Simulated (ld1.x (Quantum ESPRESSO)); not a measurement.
# bismuth TM: all-electron and pseudo phase curves

- Element: bismuth
- Generator: ld1.x (Quantum ESPRESSO) 7.5
- Type: norm-conserving Troullier–Martins (Kleinman–Bylander form)
- Functional: LDA (PZ)
- Relativity: scalar-relativistic
- Frozen core: [Xe] 4f14 5d10
- Valence charge: 5
- Reference configuration: 6s2 6p3
- Partial waves: 6s (bound): rc 1.70 bohr; 6p (bound): rc 2.35 bohr
- Local potential: all-electron potential smoothed inside 1.50 bohr (lloc = -2)
- Core correction: a·sin(br)/r model core inside 1.50 bohr

The phase is arctan(r·u′/u) with u = r·R(r), unwrapped; energies in Ry, scanned from -3 to 5 Ry. A pole is an energy at which the radial function vanishes at the test radius. The pseudo phase is shifted by a multiple of π to meet the all-electron one at the reference energy, and phase errors are pseudo minus all-electron; the curves can meet again beyond the range given. Levels narrower than the energy grid can be missing from the lists of poles.

```json
{"channel": "s", "radius (bohr)": "2.55", "reference energy (Ry)": "-1.08", "poles, all-electron": "0.21", "poles, pseudo": "-1.74, 0.25", "unbroken range about the reference energy with phases within 0.05 rad": "-1.5 to 3.5", "phase error 1 Ry above the reference energy (rad)": "+0.005"}
{"channel": "p", "radius (bohr)": "2.55", "reference energy (Ry)": "-0.35", "poles, all-electron": "2.05", "poles, pseudo": "1.20, 2.94", "unbroken range about the reference energy with phases within 0.05 rad": "below 0.8", "phase error 1 Ry above the reference energy (rad)": "-0.035"}
```

Note: ghost states, extra bound levels that the all-electron valence spectrum of the same l lacks: s at -23.8 eV, d at -8.6 eV. A true bound ghost makes a file unfit for plane-wave use.

Phases in the p channel:

| E (Ry) | all-electron | pseudo |
| --- | --- | --- |
| -3.00 | 1.297 | 1.293 |
| -2.52 | 1.258 | 1.254 |
| -2.04 | 1.201 | 1.196 |
| -1.56 | 1.105 | 1.098 |
| -1.08 | 0.909 | 0.902 |
| -0.60 | 0.391 | 0.388 |
| -0.12 | -0.631 | -0.635 |
| 0.36 | -1.172 | -1.193 |
| 0.84 | -1.377 | -1.426 |
| 1.32 | -1.480 | -1.649 |
| 1.80 | -1.545 | -4.407 |
| 2.28 | -1.593 | -4.628 |
| 2.76 | -1.633 | -4.694 |
| 3.24 | -1.671 | -4.738 |
| 3.72 | -1.711 | -4.774 |
| 4.20 | -1.758 | -4.808 |
| 4.68 | -1.822 | -4.845 |

Cost: the run behind this took 4.8 s of wall time on one thread (processor not recorded).
